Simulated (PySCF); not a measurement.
# Structure and vertical S1–T1 gap

The calculation used TDA wB97X-D/aug-cc-pVDZ excited states, vertical, gas phase in PySCF. Geometry: PBE0-D3(BJ)/def2-SVP.

Each molecule in one low-energy conformer.

Scalar relativity is left out, which matters for the atoms heavier than Zn.

Q: How does the vertical S1–T1 gap change along this series?
- N#Cc1cccc2nn[se]c12 (H replaced by CN)
- N#Cc1cccc2[se]nnc12 (H replaced by CN)
- CSc1cccc2[se]nnc12 (H replaced by SCH3)
- CSc1cccc2nn[se]c12 (H replaced by SCH3)

A: 
```tsv
molecule	S1 (eV)	S1 from	f(S1)	T1 (eV)	T1 from	S1 − T1 (eV)	S0–T1 spin-orbit coupling (cm⁻¹)	S1–T1 spin-orbit coupling (cm⁻¹)
N#Cc1cccc2nn[se]c12	3.71	HOMO−1→LUMO	0.001	2.99	HOMO−1→LUMO	0.72	224.49	4.97
N#Cc1cccc2[se]nnc12	3.61	HOMO−1→LUMO	0.001	2.92	HOMO−1→LUMO	0.69	227.97	4.73
CSc1cccc2[se]nnc12	3.77	HOMO−1→LUMO	0.001	3.05	HOMO→LUMO	0.72	28.87	210.73
CSc1cccc2nn[se]c12	3.73	HOMO−1→LUMO	0.001	3.01	HOMO−1→LUMO	0.72	222.28	4.87
```
The vertical S1–T1 gap is lowest for N#Cc1cccc2[se]nnc12 and highest for CSc1cccc2[se]nnc12.

Run times: 4 timed runs behind this (inputs of 14 to 17 atoms) took 99 s to 2.3 min of wall time each, on one thread of various AMD EPYC, Arm Neoverse and Intel Xeon processors. The hosts were shared with other jobs.
